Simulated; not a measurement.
H₄F₄In₂N₂, singlet, at a GFN2-xTB geometry (such geometries of metal compounds can be far from the true shape) (core potentials on In); the program with B3LYP/def2-SVP.

The program was given this input:
Input:
```yaml
crystal:
  periodic: [false, false, false]
  atoms:
    - {symbol: In, position_ang: [1.56389616, -0.04330387, -0.02879173]}
    - {symbol: In, position_ang: [-1.56408826, 0.04285958, 0.00786582]}
    - {symbol: N, position_ang: [0.04319448, 1.51177027, 0.12094135]}
    - {symbol: H, position_ang: [0.05621208, 2.22544126, -0.60486864]}
    - {symbol: H, position_ang: [0.06431755, 1.98102118, 1.02549019]}
    - {symbol: F, position_ang: [2.56810892, -0.04653020, 1.63043589]}
    - {symbol: F, position_ang: [2.29397651, -0.09324177, -1.82320195]}
    - {symbol: N, position_ang: [-0.03897875, -1.50041145, 0.21484884]}
    - {symbol: H, position_ang: [-0.06954289, -2.26512670, -0.45622904]}
    - {symbol: H, position_ang: [-0.03686636, -1.90247141, 1.15154361]}
    - {symbol: F, position_ang: [-2.52698443, 0.12001552, 1.68930790]}
    - {symbol: F, position_ang: [-2.33890299, 0.00902241, -1.76777493]}
basis:
  gaussian:
    orbitals: def2-SVP
    fitting: {mean_field: def2-universal-JKFIT}
hamiltonian:
  xc: b3lyp
```

Output, abridged:

```
Functional definition: B3LYP
970 factors; integrals over basis functions are off by at most 1.8e-1 eV
mean field evaluation 1: about -24238.7256 eV, gradient 1.0e2 eV
mean field evaluation 2: about -24201.4857 eV, gradient 1.8e2 eV
mean field evaluation 4: about -24257.5629 eV, gradient 1.1e1 eV
mean field evaluation 8: about -24257.7735 eV, gradient 4.2e-2 eV
mean field -24257.77351564 eV, -891.4567341904 hartree, gradient 6.0e-5 eV, S^2 0.000000; 0 other end points of the search recorded, 0 dependent functions left out
reference -24257.77387179 eV, -891.4567472787 hartree; 48, 48 occupied and 108, 108 virtual orbitals, 970 factors
Total energy: -24257.77387179 eV, -891.4567472787 hartree
```
